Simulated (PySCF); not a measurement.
## Es(95+) (einsteinium, charge +95): Hartree-Fock from Schrödinger to Dirac-Coulomb-Breit

Occupied: 1s1/2, 2s1/2. Hartree-Fock calculated with PySCF 2.14 in an even-tempered Gaussian basis (15 s from 34 bohr⁻², ratio 2.7; 13 p from 41 bohr⁻², ratio 2.7), Gaussian nucleus throughout. NR is non-relativistic, sf-X2C the spin-free one-electron X2C Hamiltonian, X2C adds the bare one-electron spin-orbit term, X2C-SNSO screens it by Boettger's factors, DC is four-component Dirac-Coulomb, and the Gaunt and Breit terms are added at first order (total energies over the DC spinors, levels after relaxing the spinors in that mean field). QED terms are absent. Levels marked empty are virtual spinors of this ion.

```json
{"Hamiltonian": "NR", "E (hartree)": "-12094.5872"}
{"Hamiltonian": "sf-X2C", "E (hartree)": "-14356.7770"}
{"Hamiltonian": "X2C", "E (hartree)": "-14356.7770"}
{"Hamiltonian": "X2C-SNSO", "E (hartree)": "-14356.7770"}
{"Hamiltonian": "DC", "E (hartree)": "-14368.4864"}
{"Hamiltonian": "DC+Gaunt", "E (hartree)": "-14348.6783"}
{"Hamiltonian": "DC+Breit", "E (hartree)": "-14349.1569"}
```

```tsv
level (eV)	NR	sf-X2C	X2C	X2C-SNSO	DC	DC+Gaunt	DC+Breit
1s1/2	-130593.0	-153423.2	-153423.2	-153423.2	-153697.7	-153226.3	-153232.5
2s1/2	-31868.3	-39008.2	-39008.2	-39008.2	-39048.6	-38986.5	-38992.9
2p1/2 (empty)	-31302.9	-33680.1	-38277.0	-38146.8	-38205.0	-38094.4	-38106.6
2p3/2 (empty)	-31302.9	-33680.1	-32195.5	-32222.3	-32230.2	-32179.3	-32192.0
3s1/2 (empty)	-13832.8	-16248.9	-16248.9	-16248.9	-16259.9	-16242.9	-16245.6
```

Task: How large are the two-electron picture-change error of X2C and the Breit correction in the total energy?

Result: X2C-1e lies 11.7095 hartree above Dirac-Coulomb; Gaunt adds 19.8081 and the full Breit term 19.3295 hartree.

```json
{"interval (eV)": "2p3/2 − 2p1/2", "X2C": "6082", "X2C-SNSO": "5924", "DC": "5975", "DC+Gaunt": "5915", "DC+Breit": "5915"}
```

Weight of the small component: 1s1/2 0.152, 2s1/2 0.0385, 2p1/2 0.0382, 2p3/2 0.0321, 3s1/2 0.0161.

Koopmans' value for the highest occupied level at DC+Breit: 38992.9 eV, against an ionisation energy of 38900 ± 400 eV (theoretical estimate listed by NIST; NIST Atomic Spectra Database, ionization energies); the former lacks relaxation, correlation, QED and recoil.

The whole ladder took 59 s of wall time on 1 thread of AMD EPYC 7R43 64-Core Processor (shared host), launched as `OMP_NUM_THREADS=1 python relrun2.py TASK.json OUT` (a driver that calls PySCF for each Hamiltonian).
